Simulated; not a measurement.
Species: the radium ion Ra+. Configuration: [Rn] 7s1 (the NIST ground configuration). Calculated with a radial shooting solver on a logarithmic mesh with Libxc functionals: Dirac Kohn-Sham, revPBE, spin-unpolarised, spherical densities, finite nucleus; Fermi nuclear charge, rms radius 5.7211 fm.

Radial electron density D(r) = 4 pi r^2 rho(r):

| r (bohr) | D(r) (e/bohr) |
|---|---|
| 0.003305 | 75.94 |
| 0.003879 | 87.76 |
| 0.004552 | 99.70 |
| 0.005341 | 111.0 |
| 0.006268 | 120.9 |
| 0.007415 | 128.7 |
| 0.008701 | 132.8 |
| 0.01021 | 133.1 |
| 0.01198 | 130.1 |
| 0.01406 | 124.8 |
| 0.0165 | 119.6 |
| 0.01937 | 117.4 |
| 0.02273 | 120.7 |
| 0.02667 | 130.7 |
| 0.0313 | 145.4 |
| 0.03673 | 160.0 |
| 0.0431 | 168.1 |
| 0.05058 | 165.2 |
| 0.05935 | 152.9 |
| 0.06965 | 139.4 |
| 0.08174 | 135.1 |
| 0.09592 | 144.1 |
| 0.1126 | 157.9 |
| 0.1321 | 160.4 |
| 0.155 | 142.5 |
| 0.1819 | 114.4 |
| 0.2135 | 97.18 |
| 0.2505 | 100.8 |
| 0.294 | 112.1 |
| 0.345 | 109.8 |
| 0.4048 | 88.17 |
| 0.4751 | 60.77 |
| 0.5575 | 42.60 |
| 0.6542 | 35.57 |
| 0.7678 | 31.95 |
| 0.901 | 26.07 |
| 1.057 | 18.67 |
| 1.251 | 12.53 |
| 1.468 | 9.179 |
| 1.722 | 7.127 |
| 2.021 | 5.266 |
| 2.372 | 3.426 |
| 2.784 | 1.950 |
| 3.267 | 1.039 |
| 3.833 | 0.5800 |
| 4.498 | 0.3487 |
| 5.279 | 0.2008 |
| 6.195 | 0.09793 |
| 7.27 | 0.03769 |
| 8.531 | 0.01067 |
| 10.01 | 0.002063 |
| 11.75 | 0.0002570 |

D(r) has 4 maxima, at r = 0.00958, 0.0449, 0.125, 0.313 bohr, and minima at 0.0192, 0.0792, 0.224 bohr, inside which lie 2.05, 10.93, 30.15 electrons.

Cost: the calculation behind this needed 0.31 s of wall time on one thread of Intel Xeon Platinum 8259CL. The host was shared with other jobs, which can slow a run.
